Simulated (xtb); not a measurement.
Here is a job for xtb.
```
$ xtb mol.xyz --gfn 2 --uhf 2 --opt vtight --json

# file mol.xyz
4

B     -0.01709882     0.02959422    -0.01013673
I      1.98539677    -0.35041348    -0.57226063
I     -0.74793692    -0.87299471     1.78297392
I     -1.30689285     1.26596238    -1.18239887
```

Question: What does this run give for the dipole moment, total energy at the end of the optimisation?

Answer: 
The dipole moment is 0.00 D and the total energy at the end of the optimisation is -12.6093 Eh. Both are for the triplet set by `--uhf 2`, an excited state: the ground state of BI3 is a closed-shell singlet.
